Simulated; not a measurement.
Results of a calculation; reference values are marked as such.
Kinetic energies: the exact non-interacting value of the Kohn-Sham orbitals and orbital-free approximations, in hartree. Species: Be3+ 1s1; Po55+ [Ar] 3d10 4s1; K+ [Ar]. Level of theory: non-relativistic Kohn-Sham, exchange-only B88, spin-polarised, spherical densities, point nucleus (a radial shooting solver on a logarithmic mesh with Libxc functionals). Every spin shell is full or empty, so the densities are truly spherical. Functionals are evaluated on that one density, not self-consistently.

functional	Be3+	Po55+	K+
exact	7.98963	18304.7	598.995
Thomas-Fermi	7.3172	17416	557.12
von Weizsacker	7.9896	7321.9	344.55
LC94	8.1651	18359	599.75
APBEK	8.1530	18365	600.46
revAPBEK	8.2242	18397	602.39
Perdew 92	8.2067	18231	595.48
Thakkar	8.1811	18231	598.10
Pearson	7.7997	18174	590.57
LKT	12.984	21742	769.77
PG1	12.398	21026	736.42
DePristo-Kress	8.2166	18326	599.35

Timing: 3 timed runs behind this took 0.04 to 0.1 s of wall time each, on one thread (processor not recorded).
